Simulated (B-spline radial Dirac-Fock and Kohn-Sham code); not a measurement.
Model: multi-electron Dirac-Fock with separately optimised hole states, Breit and Lamb-shift corrections added in first order. Program: a B-spline atomic structure program. Free neutral atoms.

Question: Order these X-ray lines by photon energy, lowest first.
A. Bk Mα2
B. Pu Mα2
C. Ra Mζ1
D. Tc Lβ7
E. Cf Mζ2
F. Ag Lβ1

Answer: C (2222.7 eV), D (2684.2 eV), E (2856.1 eV), F (3152.1 eV), B (3341.0 eV), A (3616.8 eV).

Values without a named source are computed, but for edge energies of neutral atoms, which are taken from tables.
